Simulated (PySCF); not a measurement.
Predicted microwave data (PBE0/pcSseg-1 in PySCF (dipole) on a GFN2-xTB geometry, gas phase) for one isomer of C8H10OS:

- Rotational constants: A = 2222, B = 700.3, C = 536.5 MHz
- Dipole components: |μa| = 0.71 D, |μb| = 0.19 D, |μc| = 0.12 D
- Inertial defect: -7.05 u·Å²
- κ: -0.81

Question: Which candidate fits, each taken in the one conformer that was computed?
A. `[CH3:1][O:2][c:3]1[cH:4][cH:5][cH:6][c:7]([S:8][CH3:9])[cH:10]1` with C1–O2–C3–C4 179°, C6–C7–S8–C9 6°
B. `[CH3:1][c:2]1[cH:3][cH:4][c:5]([S@@:6]([CH3:7])=[O:8])[cH:9][cH:10]1` with C4–C5–S6–C7 -102° (1-methyl-4-(methylsulfinyl)benzene)
C. `[CH3:1][S@@:2](=[O:3])[CH2:4][c:5]1[cH:6][cH:7][cH:8][cH:9][cH:10]1` with C1–S2–C4–C5 64°, S2–C4–C5–C6 -114°
D. `[CH3:1][S@@:2](=[O:3])[C@H:4]1[C@H:5]2[CH:6]=[CH:7][C@@H:8]1[CH:9]=[CH:10]2` with C1–S2–C4–C5 77°

Answer: A. It is COc1cccc(SC)c1, an asymmetric top. The candidates at the same level (rigid rotor, commonest isotopes):

```json
{"SMILES": "C[S@@](=O)[C@H]1[C@H]2C=C[C@@H]1C=C2", "A (MHz)": "2358", "B (MHz)": "950.5", "C (MHz)": "887.0", "μa (D)": "2.44", "μb (D)": "2.94", "μc (D)": "0.64", "Δ (u·Å²)": "-176.23", "point group": "C1", "rotor": "near-prolate asymmetric top"}
{"SMILES": "C[S@@](=O)Cc1ccccc1", "A (MHz)": "2841", "B (MHz)": "652.7", "C (MHz)": "615.9", "μa (D)": "3.75", "μb (D)": "0.88", "μc (D)": "0.95", "Δ (u·Å²)": "-131.62", "point group": "C1", "rotor": "near-prolate asymmetric top"}
{"SMILES": "COc1cccc(SC)c1", "A (MHz)": "2222", "B (MHz)": "700.3", "C (MHz)": "536.5", "μa (D)": "0.71", "μb (D)": "0.19", "μc (D)": "0.12", "Δ (u·Å²)": "-7.05", "point group": "near Cs", "rotor": "asymmetric top"}
{"SMILES": "Cc1ccc([S@@](C)=O)cc1", "A (MHz)": "3055", "B (MHz)": "645.9", "C (MHz)": "583.4", "μa (D)": "2.78", "μb (D)": "2.76", "μc (D)": "1.09", "Δ (u·Å²)": "-81.61", "point group": "C1", "rotor": "near-prolate asymmetric top"}
```

`C[S@@](=O)[C@H]1[C@H]2C=C[C@@H]1C=C2` has C 65 % too high; `C[S@@](=O)Cc1ccccc1` has A 28 % too high; `Cc1ccc([S@@](C)=O)cc1` has A 37 % too high. No structure here is proved a minimum.

Timing: 4 timed runs behind this (PBE0/pcSseg-1 NMR shielding; inputs of 20 atoms) needed 38 to 54 s of wall time each, on one thread of Arm Neoverse V1 or Arm Neoverse V2 (where recorded). Some hosts were shared with other jobs.
